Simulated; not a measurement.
Kinetic energies: the exact non-interacting value of the Kohn-Sham orbitals and orbital-free approximations, as 100 (|E| - |E exact|)/|E exact|, negative where the magnitude is too small. Species: Sr [Kr] 5s2; Cm3+ [Rn] 5f7; Cs [Xe] 6s1. Method: non-relativistic Kohn-Sham, r2SCAN, spin-polarised, spherical densities, point nucleus; meta-GGA in the generalised Kohn-Sham scheme; computed with a radial shooting solver on a logarithmic mesh with Libxc functionals. Every spin shell is full or empty, so the densities are truly spherical. Functionals are evaluated on that one density, not self-consistently.

functional,Sr,Cm3+,Cs
exact (hartree),3131.71,28391.1,7554.02
Thomas-Fermi,-5.75,-4.33,-5.16
von Weizsacker,-54.45,-66.69,-59.70
TF + vW,+39.80,+28.98,+35.14
TF + vW/9,-0.69,-0.63,-0.68
TF + vW/5,+3.36,+2.33,+2.90
LC94,+0.07,+0.05,+0.06
APBEK,+0.15,+0.07,+0.10
revAPBEK,+0.35,+0.19,+0.27
Perdew 92,-0.68,-0.62,-0.67
Thakkar,-0.47,-0.81,-0.62
Pearson,-1.01,-0.77,-0.90
PG1,+16.87,+11.59,+14.51
DePristo-Kress,-0.05,-0.18,-0.12
Ernzerhof,-0.36,-0.44,-0.42

Cost: 3 timed runs behind this took 0.28 to 0.43 s of wall time each, on one thread (processor not recorded).
